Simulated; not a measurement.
Consider the redistribution: `COB(C)F` + `[BH2][SnH]([Cl])[O]C` → `BB(C)F` + `C[O][SnH]([Cl])[O]C`.

Isolated molecules relaxed with PBE0-D4/def2-TZVP; ΔE leaves out vibrations. CCSD(T)/CBS is the MP2 limit (def2-TZVPP, def2-QZVPP) plus CCSD(T) − MP2 in def2-TZVPP, frozen cores. DFT in def2-TZVPP. def2 core potentials past Kr. For Sn outer-core shells are correlated without core-valence functions, which leaves a few kJ/mol of doubt a bond. One conformer a species, not always the lowest.

`COB(C)F`:

Cartesian coordinates in Å:
```
C 0.095 -1.316 0.968
O -0.345 -0.002 1.217
B -0.354 0.975 0.288
C 0.108 0.834 -1.204
F -0.809 2.150 0.728
H 0.942 -1.538 1.620
H -0.715 -2.010 1.202
H 0.399 -1.463 -0.071
H 1.152 0.513 -1.272
H 0.009 1.778 -1.740
H -0.482 0.080 -1.735
```

`[BH2][SnH]([Cl])[O]C`:

Z-matrix (Å, degrees):
```
Sn
Cl 1 2.351
O 1 1.958 2 105.4
B 1 2.242 2 104.9 3 -114.3
H 1 1.709 2 104.8 3 112.3
C 3 1.406 1 120.2 2 62.7
H 4 1.190 1 119.4 2 107.1
H 4 1.191 1 119.6 2 -70.6
H 6 1.094 3 108.2 1 173.4
H 6 1.097 3 112.0 1 -67.5
H 6 1.099 3 112.5 1 54.4
```

`BB(C)F`:

Z-matrix (Å, degrees):
```
C
B 1 1.566
H 1 1.091 2 114.9
H 1 1.097 2 108.4 3 -120.7
H 1 1.095 2 110.2 3 123.3
F 2 1.340 1 116.6 3 -172.8
B 2 1.680 1 123.7 3 7.8
H 7 1.199 2 121.8 1 -89.4
H 7 1.199 2 122.1 1 87.0
```

`C[O][SnH]([Cl])[O]C`:

Z-matrix (Å, degrees):
```
C
O 1 1.410
H 1 1.096 2 112.5
H 1 1.093 2 107.7 3 -119.1
H 1 1.097 2 112.0 3 122.3
Sn 2 1.946 1 122.7 3 -49.3
O 6 1.936 2 104.9 1 150.3
Cl 6 2.327 2 105.7 1 35.0
H 6 1.692 2 115.7 1 -89.2
C 7 1.413 6 120.3 2 -54.3
H 10 1.096 7 111.9 6 -63.9
H 10 1.096 7 112.1 6 58.3
H 10 1.093 7 107.5 6 177.4
```

```csv
species,B2PLYP energy (Eh)
`COB(C)F`,-279.77088
`[BH2][SnH]([Cl])[O]C`,-815.90823
`BB(C)F`,-190.60525
`C[O][SnH]([Cl])[O]C`,-905.02023
```

Task: Work out ΔE.

Result: ΔE = (-190.60525) + (-905.02023) − (-279.77088) − (-815.90823) = 0.05363 Eh = +1.46 eV. CCSD(T)/CBS gives +1.43 eV.

Largest T1 diagnostic among the species: 0.013.

From PBE to PBE0 (25 % exact exchange), in def2-TZVPP and without D4, ΔE moves by +0.07 eV.

Wall times of runs on species here (9 to 13 atoms): PBE0-D4/def2-TZVPP single point (4 runs), 2 to 7 s each on 2 to 4 threads, plus one NVIDIA H100 GPU for one of the runs; MP2/def2-QZVPP single point (4 runs), 7.5 to 45 s each on 2 to 4 threads, plus one NVIDIA H100 GPU for one of the runs; CCSD(T)/def2-TZVPP single point (4 runs), 14 s to 11 min each on 2 to 4 threads, plus one NVIDIA H100 GPU for one of the runs; PBE0-D4/def2-TZVP vibrational analysis (2 runs), 75 s to 2.1 min each on 2 to 4 threads. They ran on various AMD EPYC and Arm Neoverse processors. The hosts and some GPUs were shared, so the times are rough. The program was a development build.
